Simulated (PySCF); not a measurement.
Compound: C₆HF₅.
Structure used (GFN2-xTB), in Å, numbered top down from 1:
```
atom  x, y, z in Å
F1    -0.9649    2.5474    0.0384
C2    -0.5017    1.2976    0.0186
C3    -1.3953    0.2416    0.0334
C4    -0.9092   -1.0533    0.0117
F5    -1.7657   -2.0749    0.0259
C6     0.4599   -1.3049   -0.0239
F7     0.9218   -2.5551   -0.0458
C8     1.3504   -0.2338   -0.0358
F9     2.6617   -0.4613   -0.0673
C10    0.8725    1.0744   -0.0149
F11    1.7287    2.0959   -0.0266
H12   -2.4570    0.4257    0.0603
```

The geometry is computed with GFN2-xTB (gas phase).

Masses are those of the commonest isotopes; rigid-rotor values at the optimised geometry. 

Task: What are A, B and C (MHz)?

Result: Ia = 344.21, Ib = 489.87, Ic = 834.08 u·Å²; 505379 MHz·u·Å²/I gives A = 1468, B = 1032, C = 605.9 MHz.

Task: What kind of rotor is it?

Result: An asymmetric top; Ray's κ = -0.013.

Task: What does the inertial defect say?

Result: Planar: Δ = Ic − Ia − Ib = 0.00 u·Å². For a rigid frame Δ = −2 Σ m c², so it vanishes when all atoms lie in the ab plane; here none is more than 0.01 Å from it.

Task: Where do the levels up to J = 2 lie, in MHz?

Result: Above 0(0,0):
J = 1: 1(0,1) 1638, 1(1,1) 2074, 1(1,0) 2500
J = 2: 2(0,2) 4718, 2(1,2) 4924, 2(1,1) 6201, 2(2,1) 7510, 2(2,0) 7705
Those of J = 1 are B + C, A + C and A + B.

Task: Estimate the classical rotational partition function at 10 K, 298.15 K and 500 K.

Result: Point group C2v, symmetry number σ = 2; q = (√π/σ)·√((kT/h)³/(ABC)), k/h = 20836.6 MHz/K: 2780 at 10 K, 453000 at 298.15 K, 984000 at 500 K.

Stationary, but not proved a minimum. Constants of a rigid frame at the computed geometry: no zero-point averaging, no centrifugal distortion.

Cost: the B3LYP/pcJ-1 indirect spin-spin coupling run behind this (12 atoms in its input) took 1.8 min on one thread (processor not recorded).
